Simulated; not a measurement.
Results of a calculation; reference values are marked as such.
Be+, 3 electrons, occupied as [He] 2s1 (the NIST ground configuration).

Level of theory: Dirac Kohn-Sham, PBEsol, spin-unpolarised, spherical densities, point nucleus (a radial shooting solver on a logarithmic mesh with Libxc functionals).

Energy parts (eV):
part                    energy
total                 -386.065
kinetic                384.381
electron-nucleus      -862.876
Hartree                157.552
exchange-correlation   -65.121

Orbitals (lengths in bohr, moments of r in powers of bohr; r(max) is where P^2 peaks):
orbital  occ.  eigenvalue (eV)  r(max)  small-component weight
1s1/2       2        -116.9705  0.2670                1.78e-04
2s1/2       1         -13.5768   1.904                1.96e-05

The highest occupied level is 2s1/2 at -13.577 eV. Summed over all electrons, <r^2> = 6.713 bohr^2, which gives a Langevin (diamagnetic) susceptibility term of -5.32 x 10^-6 cm^3/mol. The density falls to 0.001 e/bohr^3 at r = 3.47 bohr.

The calculation behind this took 0.04 s on one thread (processor not recorded).
